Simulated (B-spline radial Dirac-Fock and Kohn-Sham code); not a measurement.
**X-ray form factors of seaborgium in several charge states**

The computed values come from a radial atomic solver: Dirac-Fock orbitals of the configuration average with a finite nucleus.

Configurations: Sg⁹²⁺ [Ne] 3s2 3p2; Sg⁹³⁺ [Ne] 3s2 3p1; Sg⁹⁵⁺ [Ne] 3s1. The first column is f₀ of Sg⁹²⁺, the others are differences from it.

```csv
s (Å⁻¹),Sg⁹²⁺,Δ Sg⁹³⁺,Δ Sg⁹⁵⁺
0,14.000,-1.000,-3.000
0.1,13.994,-0.999,-2.997
0.2,13.977,-0.995,-2.987
0.3,13.948,-0.990,-2.970
0.4,13.909,-0.982,-2.947
0.5,13.858,-0.972,-2.918
0.7,13.724,-0.945,-2.841
0.9,13.549,-0.911,-2.741
1.1,13.337,-0.869,-2.621
1.4,12.958,-0.797,-2.409
```
